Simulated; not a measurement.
Reactions of CH4BNSi (`B[SiH2]C#N`).

Isolated molecules relaxed with PBE0-D4/def2-TZVP; ΔE leaves out vibrations. CCSD(T)/CBS adds triple-zeta CCSD(T) − MP2 to the extrapolated MP2 energy (def2 sets, frozen cores). This one scheme is used for every species. For As, Ga outer-core shells are correlated without core-valence functions, which leaves a few kJ/mol of doubt a bond. Scalar relativity is left out up to krypton. Each species was taken in one conformer, which may not be the lowest.

(1) Order these by ΔE at CCSD(T)/CBS, lowest first. (Best estimate.)
A. `B[SiH2]C#N` + `[SiH3]C[AsH2]` → `B[AsH]C[SiH3]` + `N#C[SiH3]`
B. `B[SiH2]C#N` + `N[SiH3]` → `N#C[SiH2]N[SiH3]` + BH₃
C. `B[SiH2]C#N` + `[BH2][AlH][OH]` → `B[O][AlH][BH2]` + `N#C[SiH3]`
D. `B[SiH2]C#N` + `C=C(O)CS` → `B[SiH2]CS` + `C=C(O)C#N`
E. `B[SiH2]C#N` + `N=C([SiH3])S` → `BSC(=N)[SiH3]` + `N#C[SiH3]`
F. `B[SiH2]C#N` + `N#C[O][GaH2]` → `N#C[SiH2][GaH2]` + `BOC#N`
G. `B[SiH2]C#N` + `CC1[SiH2]S1` → `BC1[SiH2]S1` + `C[SiH2]C#N`

Largest T1 diagnostic: 0.016, for `BOC#N`.

## Answers

(1) C (-160.3 kJ/mol), E (-118.2 kJ/mol), G (-105.0 kJ/mol), B (-79.5 kJ/mol), F (-58.8 kJ/mol), A (-46.1 kJ/mol), D (+48.0 kJ/mol).

Wall times of runs on species here (4 to 12 atoms): PBE0-D4/def2-TZVP relaxation (20 runs), 2 s to 2.7 min each; PBE0-D4/def2-TZVP vibrational analysis (17 runs), 3.5 s to 3.8 min each. They ran on 2 to 4 threads of various AMD EPYC, Arm Neoverse and Intel Xeon processors (where recorded). Some hosts were shared with other jobs. The program was a development build.
